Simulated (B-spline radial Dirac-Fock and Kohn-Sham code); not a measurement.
## Rn⁶²⁺: eigenvalues, ΔSCF and the reference

System: the Rn⁶²⁺ ion in the configuration [Ar] 3d6.

The density-functional columns are spherical, spin-unpolarised Dirac-Kohn-Sham results without Breit or QED terms: −ε is minus the orbital energy of the initial state and ΔSCF the difference of two total energies. The reference in the last column comes from multi-electron Dirac-Fock with separately optimised hole states, Breit and Lamb-shift corrections added in first order. All numbers are from a radial finite-basis atomic code, in eV; a selection of levels is shown. For the 1s level of heavy atoms much of the gap between ΔSCF and the reference is the Breit and QED part, -582.1 eV here; for other levels the error of the functional can be larger.

```
level    LDA −ε  LDA ΔSCF  Dirac-Fock
    K  102614.8  103356.1    102779.8
   L1   22107.9   22284.2     22314.8
   L2   21477.9   21695.6     21621.9
   L3   18704.3   18887.8     18874.6
   M1    8228.0    8301.8      8336.5
   M2    7963.7    8042.3      8041.5
   M3    7275.9    7347.4      7357.0
 M4,5    6789.1    6870.9      6865.1
```

Values without a named source are computed, but for edge energies of neutral atoms, which are taken from tables.
